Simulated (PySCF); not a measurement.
PySCF input file for C2H10O2Si2, SMILES O[C@H]([SiH2]O[SiH3])C, PBE/def2-TZVP. Coordinates come from a ωB97X-D3(BJ)/def2-SVP optimisation. The structure was generated by enumeration; whether it is a known compound was not checked. The values are those of a single conformer.

```python
import numpy as np
from pyscf import gto, scf, dft, lo
from pyscf.data import radii
from pyscf.prop.polarizability import rks as pol

mol = gto.M(
    atom='''
    C    -2.37182492   -1.04973654   -0.09323116
    C    -1.67160890    0.09095743   -0.82997833
    O    -0.96936295   -0.37701867   -1.98207732
    Si   -0.40309687    0.99913989    0.23541625
    O     0.84954162   -0.10656644    0.33416409
    Si    2.38668494   -0.21761244    0.95719360
    H    -3.00967051   -1.61495599   -0.79102331
    H    -2.99836727   -0.67069332    0.73046300
    H    -1.63391057   -1.74767673    0.33757749
    H    -2.42864979    0.80116435   -1.20461236
    H    -0.21415182   -0.88707494   -1.65894891
    H     0.08745212    2.24438347   -0.42114719
    H    -0.89776633    1.32459810    1.60728881
    H     3.24528605    0.87361205    0.41150940
    H     2.94959135   -1.53886724    0.57072259
    H     2.34912762   -0.10451848    2.44419508
    ''',
    basis='def2-TZVP',
    charge=0,
    spin=0,
    max_memory=1600,
    verbose=4,
)
mf = dft.RKS(mol, xc='pbe').density_fit(auxbasis='def2-universal-jkfit')
mf.grids.level = 3
mf.conv_tol = 1e-10
mf.max_cycle = 100
mf.kernel()
mf.analyze()

# [left out here: the lines that compute and print the populations, bond orders and multipoles]
```

Output:

```
[...]
MO #252 energy= 7.01373159840668   occ= 0
MO #253 energy= 10.954995458991    occ= 0
MO #254 energy= 11.3260278414625   occ= 0
MO #255 energy= 22.0126003786633   occ= 0
MO #256 energy= 22.1270813366455   occ= 0
MO #257 energy= 43.2400140192904   occ= 0
MO #258 energy= 43.4721661593929   occ= 0
 ** Mulliken pop on meta-lowdin orthogonal AOs  **
 ** Mulliken pop  **
pop of  0 C 1s            1.99985
pop of  0 C 2s            1.04250
pop of  0 C 3s            0.00210
pop of  0 C 4s            0.00107
pop of  0 C 5s            0.00005
pop of  0 C 2px           1.10941
pop of  0 C 2py           1.07850
pop of  0 C 2pz           1.11008
pop of  0 C 3px           0.00217
pop of  0 C 3py           0.00273
pop of  0 C 3pz           0.00251
pop of  0 C 4px           0.00041
pop of  0 C 4py           0.00045
pop of  0 C 4pz           0.00055
pop of  0 C 3dxy          0.00110
pop of  0 C 3dyz          0.00101
pop of  0 C 3dz^2         0.00037
pop of  0 C 3dxz          0.00110
pop of  0 C 3dx2-y2       0.00024
pop of  0 C 4dxy          0.00019
pop of  0 C 4dyz          0.00020
pop of  0 C 4dz^2         0.00014
pop of  0 C 4dxz          0.00037
pop of  0 C 4dx2-y2       0.00016
pop of  0 C 4f-3          0.00009
pop of  0 C 4f-2          0.00134
pop of  0 C 4f-1          0.00004
pop of  0 C 4f+0          0.00009
pop of  0 C 4f+1          0.00031
pop of  0 C 4f+2          0.00010
pop of  0 C 4f+3          0.00011
pop of  1 C 1s            1.99986
pop of  1 C 2s            1.02563
pop of  1 C 3s            0.00237
pop of  1 C 4s            0.00155
pop of  1 C 5s            0.00016
pop of  1 C 2px           1.06753
pop of  1 C 2py           1.05435
pop of  1 C 2pz           0.92635
pop of  1 C 3px           0.00200
pop of  1 C 3py           0.00236
pop of  1 C 3pz           0.00518
pop of  1 C 4px           0.00056
pop of  1 C 4py           0.00084
pop of  1 C 4pz           0.00068
pop of  1 C 3dxy          0.00175
pop of  1 C 3dyz          0.00270
pop of  1 C 3dz^2         0.00200
pop of  1 C 3dxz          0.00228
pop of  1 C 3dx2-y2       0.00203
pop of  1 C 4dxy          0.00028
pop of  1 C 4dyz          0.00027
pop of  1 C 4dz^2         0.00050
pop of  1 C 4dxz          0.00031
pop of  1 C 4dx2-y2       0.00034
pop of  1 C 4f-3          0.00018
pop of  1 C 4f-2          0.00108
pop of  1 C 4f-1          0.00010
pop of  1 C 4f+0          0.00007
pop of  1 C 4f+1          0.00023
pop of  1 C 4f+2          0.00009
pop of  1 C 4f+3          0.00016
pop of  2 O 1s            1.99993
pop of  2 O 2s            1.65018
pop of  2 O 3s            0.00461
pop of  2 O 4s            0.00052
pop of  2 O 5s            0.00004
pop of  2 O 2px           1.52519
pop of  2 O 2py           1.73321
pop of  2 O 2pz           1.57210
pop of  2 O 3px           0.00658
pop of  2 O 3py           0.00762
pop of  2 O 3pz           0.00335
pop of  2 O 4px           0.00023
pop of  2 O 4py           0.00017
pop of  2 O 4pz           0.00013
pop of  2 O 3dxy          0.00201
pop of  2 O 3dyz          0.00240
pop of  2 O 3dz^2         0.00261
pop of  2 O 3dxz          0.00314
pop of  2 O 3dx2-y2       0.00059
pop of  2 O 4dxy          0.00015
pop of  2 O 4dyz          0.00012
pop of  2 O 4dz^2         0.00017
pop of  2 O 4dxz          0.00015
pop of  2 O 4dx2-y2       0.00005
pop of  2 O 4f-3          0.00029
pop of  2 O 4f-2          0.00024
pop of  2 O 4f-1          0.00005
pop of  2 O 4f+0          0.00002
pop of  2 O 4f+1          0.00009
pop of  2 O 4f+2          0.00005
pop of  2 O 4f+3          0.00013
pop of  3 Si 1s           1.99998
pop of  3 Si 2s           1.99956
pop of  3 Si 3s           1.03171
pop of  3 Si 4s           0.00389
pop of  3 Si 5s           0.00035
pop of  3 Si 2px          1.99978
pop of  3 Si 2py          1.99978
pop of  3 Si 2pz          1.99979
pop of  3 Si 3px          0.60625
pop of  3 Si 3py          0.67149
pop of  3 Si 3pz          0.81065
pop of  3 Si 4px          0.00569
pop of  3 Si 4py          0.00818
pop of  3 Si 4pz          0.00918
pop of  3 Si 5px          0.00169
pop of  3 Si 5py          0.00143
pop of  3 Si 5pz          0.00095
pop of  3 Si 6px          0.00016
pop of  3 Si 6py          0.00014
pop of  3 Si 6pz          0.00010
pop of  3 Si 3dxy         0.00736
pop of  3 Si 3dyz         0.00817
pop of  3 Si 3dz^2        0.00608
pop of  3 Si 3dxz         0.01029
pop of  3 Si 3dx2-y2      0.01103
pop of  3 Si 4dxy         0.00242
pop of  3 Si 4dyz         0.00169
pop of  3 Si 4dz^2        0.00229
pop of  3 Si 4dxz         0.00170
pop of  3 Si 4dx2-y2      0.00180
pop of  3 Si 4f-3         0.00048
pop of  3 Si 4f-2         0.00049
pop of  3 Si 4f-1         0.00029
pop of  3 Si 4f+0         0.00074
pop of  3 Si 4f+1         0.00056
pop of  3 Si 4f+2         0.00049
pop of  3 Si 4f+3         0.00028
pop of  4 O 1s            1.99993
pop of  4 O 2s            1.62657
pop of  4 O 3s            0.00143
pop of  4 O 4s            0.00093
pop of  4 O 5s            0.00010
pop of  4 O 2px           1.58745
pop of  4 O 2py           1.75287
pop of  4 O 2pz           1.80414
pop of  4 O 3px           0.00195
pop of  4 O 3py           0.00499
pop of  4 O 3pz           0.00611
pop of  4 O 4px           0.00161
pop of  4 O 4py           0.00089
pop of  4 O 4pz           0.00058
pop of  4 O 3dxy          0.00181
pop of  4 O 3dyz          0.00099
pop of  4 O 3dz^2         0.00127
pop of  4 O 3dxz          0.00112
pop of  4 O 3dx2-y2       0.00163
pop of  4 O 4dxy          0.00025
pop of  4 O 4dyz          0.00016
pop of  4 O 4dz^2         0.00021
pop of  4 O 4dxz          0.00020
pop of  4 O 4dx2-y2       0.00024
pop of  4 O 4f-3          0.00030
pop of  4 O 4f-2          0.00014
pop of  4 O 4f-1          0.00006
pop of  4 O 4f+0          0.00017
pop of  4 O 4f+1          0.00024
pop of  4 O 4f+2          0.00017
pop of  4 O 4f+3          0.00033
pop of  5 Si 1s           1.99998
pop of  5 Si 2s           1.99955
pop of  5 Si 3s           1.04847
pop of  5 Si 4s           0.00462
pop of  5 Si 5s           0.00034
pop of  5 Si 2px          1.99978
pop of  5 Si 2py          1.99979
pop of  5 Si 2pz          1.99979
pop of  5 Si 3px          0.51920
pop of  5 Si 3py          0.85251
pop of  5 Si 3pz          0.79981
pop of  5 Si 4px          0.00934
pop of  5 Si 4py          0.00973
pop of  5 Si 4pz          0.01041
pop of  5 Si 5px          0.00173
pop of  5 Si 5py          0.00057
pop of  5 Si 5pz          0.00075
pop of  5 Si 6px          0.00018
pop of  5 Si 6py          0.00008
pop of  5 Si 6pz          0.00009
pop of  5 Si 3dxy         0.01358
pop of  5 Si 3dyz         0.00354
pop of  5 Si 3dz^2        0.01129
pop of  5 Si 3dxz         0.00866
pop of  5 Si 3dx2-y2      0.00648
pop of  5 Si 4dxy         0.00242
pop of  5 Si 4dyz         0.00057
pop of  5 Si 4dz^2        0.00262
pop of  5 Si 4dxz         0.00122
pop of  5 Si 4dx2-y2      0.00144
pop of  5 Si 4f-3         0.00034
pop of  5 Si 4f-2         0.00009
pop of  5 Si 4f-1         0.00010
pop of  5 Si 4f+0         0.00107
pop of  5 Si 4f+1         0.00021
pop of  5 Si 4f+2         0.00004
pop of  5 Si 4f+3         0.00073
pop of  6 H 1s            0.86951
pop of  6 H 2s            0.00459
pop of  6 H 3s            0.00255
pop of  6 H 2px           0.00019
pop of  6 H 2py           0.00021
pop of  6 H 2pz           0.00027
pop of  7 H 1s            0.87442
pop of  7 H 2s            0.00349
pop of  7 H 3s            0.00236
pop of  7 H 2px           0.00027
pop of  7 H 2py           0.00011
pop of  7 H 2pz           0.00037
pop of  8 H 1s            0.88214
pop of  8 H 2s            0.00407
pop of  8 H 3s            0.00243
pop of  8 H 2px           0.00025
pop of  8 H 2py           0.00035
pop of  8 H 2pz           0.00013
pop of  9 H 1s            0.86789
pop of  9 H 2s            0.00411
pop of  9 H 3s            0.00265
pop of  9 H 2px           0.00040
pop of  9 H 2py           0.00037
pop of  9 H 2pz           0.00026
pop of  10 H 1s           0.65174
pop of  10 H 2s           0.00727
pop of  10 H 3s           0.00609
pop of  10 H 2px          0.00122
pop of  10 H 2py          0.00177
pop of  10 H 2pz          0.00110
pop of  11 H 1s           1.09559
pop of  11 H 2s           0.00371
pop of  11 H 3s           0.00097
pop of  11 H 2px          0.00071
pop of  11 H 2py          0.00240
pop of  11 H 2pz          0.00087
pop of  12 H 1s           1.10407
pop of  12 H 2s           0.00350
pop of  12 H 3s           0.00127
pop of  12 H 2px          0.00047
pop of  12 H 2py          0.00020
pop of  12 H 2pz          0.00334
pop of  13 H 1s           1.09242
pop of  13 H 2s           0.00353
pop of  13 H 3s           0.00104
pop of  13 H 2px          0.00118
pop of  13 H 2py          0.00227
pop of  13 H 2pz          0.00071
pop of  14 H 1s           1.08302
pop of  14 H 2s           0.00354
pop of  14 H 3s           0.00074
pop of  14 H 2px          0.00053
pop of  14 H 2py          0.00316
pop of  14 H 2pz          0.00036
pop of  15 H 1s           1.09299
pop of  15 H 2s           0.00351
pop of  15 H 3s           0.00103
pop of  15 H 2px          0.00022
pop of  15 H 2py          0.00006
pop of  15 H 2pz          0.00388
 [note: PySCF takes these on meta-Lowdin orbitals]
 ** Mulliken atomic charges  **
charge of    0C =     -0.35934
charge of    1C =     -0.10380
charge of    2O =     -0.51610
charge of    3Si =      0.79307
charge of    4O =     -0.79884
charge of    5Si =      0.68886
charge of    6H =      0.12267
charge of    7H =      0.11899
charge of    8H =      0.11063
charge of    9H =      0.12432
charge of   10H =      0.33081
charge of   11H =     -0.10426
charge of   12H =     -0.11286
charge of   13H =     -0.10115
charge of   14H =     -0.09136
charge of   15H =     -0.10167
Dipole moment(X, Y, Z, Debye): -0.00657, -0.20041,  1.24911
Mulliken charges [-0.356  -0.0037 -0.3985  0.2983 -0.3609  0.2434  0.1282  0.1133  0.1135
  0.0927  0.2967 -0.0342 -0.0454 -0.0292 -0.0271 -0.031 ] spin [0. 0. 0. 0. 0. 0. 0. 0. 0. 0. 0. 0. 0. 0. 0. 0.]
lowdin charges [-0.3227 -0.4886  0.0056  0.1832 -0.0115  0.1305  0.1253  0.1285  0.1236
  0.1455  0.1686 -0.0312 -0.0343 -0.041  -0.0401 -0.0415] spin [0. 0. 0. 0. 0. 0. 0. 0. 0. 0. 0. 0. 0. 0. 0. 0.]
meta_lowdin charges [-0.3593 -0.1038 -0.5161  0.7931 -0.7988  0.6889  0.1227  0.119   0.1106
  0.1243  0.3308 -0.1043 -0.1129 -0.1011 -0.0914 -0.1017] spin [0. 0. 0. 0. 0. 0. 0. 0. 0. 0. 0. 0. 0. 0. 0. 0.]
IAO charges [-0.4433 -0.1819 -0.5394  0.9293 -0.8508  0.8171  0.1526  0.1473  0.1392
  0.1542  0.348  -0.1342 -0.1448 -0.1348 -0.1233 -0.1352] spin [0. 0. 0. 0. 0. 0. 0. 0. 0. 0. 0. 0. 0. 0. 0. 0.]
bond order C1-C2: Mayer 0.995, Wiberg (Lowdin) 1.294
bond order C1-O3: Mayer 0.000, Wiberg (Lowdin) 0.127
bond order C2-O3: Mayer 1.000, Wiberg (Lowdin) 1.534
bond order C1-Si4: Mayer 0.024, Wiberg (Lowdin) 0.164
bond order C2-Si4: Mayer 1.007, Wiberg (Lowdin) 1.066
bond order O3-Si4: Mayer 0.092, Wiberg (Lowdin) 0.184
bond order Si4-O5: Mayer 1.096, Wiberg (Lowdin) 1.513
bond order Si4-Si6: Mayer 0.061, Wiberg (Lowdin) 0.203
bond order O5-Si6: Mayer 1.164, Wiberg (Lowdin) 1.605
bond order C1-H7: Mayer 0.959, Wiberg (Lowdin) 0.897
bond order C1-H8: Mayer 0.952, Wiberg (Lowdin) 0.895
bond order C1-H9: Mayer 0.958, Wiberg (Lowdin) 0.897
bond order C2-H10: Mayer 0.919, Wiberg (Lowdin) 0.824
bond order O3-H11: Mayer 0.886, Wiberg (Lowdin) 1.008
bond order Si4-H12: Mayer 0.932, Wiberg (Lowdin) 0.922
bond order Si4-H13: Mayer 0.912, Wiberg (Lowdin) 0.920
bond order Si6-H14: Mayer 0.936, Wiberg (Lowdin) 0.965
bond order Si6-H15: Mayer 0.941, Wiberg (Lowdin) 0.969
bond order Si6-H16: Mayer 0.937, Wiberg (Lowdin) 0.965
dipole / D [-0.0066 -0.2004  1.2491] traceless quadrupole (Buckingham) / D A [[ 5.6639 -2.1445 -1.8617]
 [-2.1445  1.3898  0.1742]
 [-1.8617  0.1742 -7.0538]]
ESP charges [-0.6151  0.332  -0.59    0.0727 -0.2136  0.295   0.1705  0.155   0.1567
  0.0806  0.384  -0.0309 -0.0261 -0.0527 -0.0641 -0.054 ]
Isotropic polarizability 86.4545054678
Polarizability anisotropy 11.8519932436
 [note: polarizabilities in bohr^3. PySCF takes this anisotropy from the diagonal elements alone, so it depends on the axes; the off-diagonal elements (xy 2.50, xz 4.30, yz 2.28) make the true, rotation-invariant anisotropy larger]
```

The run converged.
